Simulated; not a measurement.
Valence configurations of neutral nobelium (all share [Rn]). All-electron calculation, Dirac Kohn-Sham, PBE, spin-unpolarised, spherical densities, finite nucleus; open shells are shared between the two j in proportion to 2j + 1; Fermi nuclear charge, rms radius 5.9 fm (estimated from 0.836 A^(1/3) + 0.57 fm). Program: a radial shooting solver on a logarithmic mesh with Libxc functionals. Energies are relative to 5f14 7s2; eigenvalues in eV.

valence           E (eV)  e(5f5/2)  e(5f7/2)  e(6d3/2)  e(6d5/2)  e(7p1/2)
5f14 7s2           0.000    -6.965    -4.634         -         -         -
5f14 7s1.5 7p0.5   1.671    -7.984    -5.652         -         -    -1.775
5f14 6d0.5 7s1.5   1.908    -7.200    -4.870    -0.733    -0.401         -
5f14 7p2           7.205   -10.644    -8.307         -         -    -2.942
5f14 6d1 7p1       7.219    -8.760    -6.427    -1.832    -1.387    -2.294
5f13 6d1 7s2       7.371   -12.201    -9.756    -1.833    -1.211         -
5f14 6d2           7.628    -7.595    -5.265    -1.158    -0.810         -
5f13 7s2 7p1       7.997   -14.763   -12.313         -         -    -2.706
5f13 7s1 7p2      12.534   -16.475   -14.022         -         -    -3.453
5f12 7s2 7p2      22.842   -22.844   -20.275         -         -    -3.972

NIST lists [Rn] 5f14 7s2 as the ground configuration; this level of theory agrees among the configurations tried. The energies are those of spherical spin-averaged densities, not of single terms.

Time and hardware: 10 timed runs behind this took 0.28 to 0.33 s of wall time each (median 0.29 s), on one thread (processor not recorded).
